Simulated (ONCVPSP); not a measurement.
# astatine (At), ONCV: configuration errors across variants

```json
{
 "Element": "astatine",
 "Generator": "ONCVPSP 4.0.1",
 "Type": "optimised norm-conserving Vanderbilt (ONCV)",
 "Functional": "PBEsol",
 "Relativity": "scalar-relativistic",
 "Frozen core": "[Kr] 4d10 4f14",
 "Valence charge": "25",
 "Reference configuration": "5s2 5p6 5d10 6s2 6p5",
 "Partial waves": "5s+6s: rc 1.40 bohr, ncon 4, nbas 7, qcut 7.9 1/bohr, 2 projectors; 5p+6p: rc 1.55 bohr, ncon 4, nbas 8, qcut 8.5 1/bohr, 3 projectors, debl 2.7 Ha; 5d: rc 1.80 bohr, ncon 4, nbas 9, qcut 7.3 1/bohr, 1 projector",
 "Local potential": "polynomial inside 1.05 bohr (lpopt 5, dvloc0 4 Ha)",
 "Core correction": "Teter function, fcfact 2.75, rcfact 1.4"
}
```

All-electron excitation energies from the reference (eV): (1) 5s2 5p6 5d10 6s2 6p4 10.520; (2) 5s2 5p6 5d10 6s2 6p3 29.276; (3) 5s2 5p6 5d10 6s2 6p2 56.973; (4) 5s2 5p6 5d10 6s1 6p5 24.097.

Errors AE − PS in meV (a dash: test not solved or not reliable):

```tsv
change	(1)	(2)	(3)	(4)	bound ghosts	GHOST(+) flags above zero
base	-4.9	-15	-31	-11	none	s
d: rc 1.24	-4.9	-14	-30	-11	none	s
d: rc 1.48	-4.9	-15	-30	-11	none	s
d: rc 1.66	-4.9	-15	-31	-11	none	s
d: rc 1.96	-4.9	-15	-31	-12	none	s
d: rc 2.1	-4.8	-14	-31	-13	none	s
d: rc 2.36	-4.8	-14	-31	-15	none	s, d
```

(1) Give the same row for: d: rc 2.58.

## Answers

(1) -4.6, -14, -32, -18; bound ghosts: none; GHOST(+) flags above zero: s.

Time and hardware: 8 timed runs behind this took 4.8 to 5.2 s of wall time each (median 5 s), on one thread (processor not recorded).
